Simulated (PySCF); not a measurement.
Be₂H₂, SMILES [BeH][BeH]. Atoms are numbered in the order given.

```xyz
4

H      0.0000     0.0000    -2.3969
Be     0.0000     0.0000    -1.0514
Be     0.0000     0.0000     1.0514
H      0.0000     0.0000     2.3969
```

The structure is a stationary point at PBE0-D3(BJ)/def2-TZVPD.

Level of theory: ωB97X/def2-TZVPD in PySCF.

ESP charges are fitted to the potential on shells at 1.4 to 2.0 van der Waals radii. Atomic charges (e):

```tsv
atom	ESP fit	meta-Löwdin	IAO
H1	-0.25	-0.60	-0.74
Be2	0.25	0.60	0.74
Be3	0.25	0.60	0.74
H4	-0.25	-0.60	-0.74
```
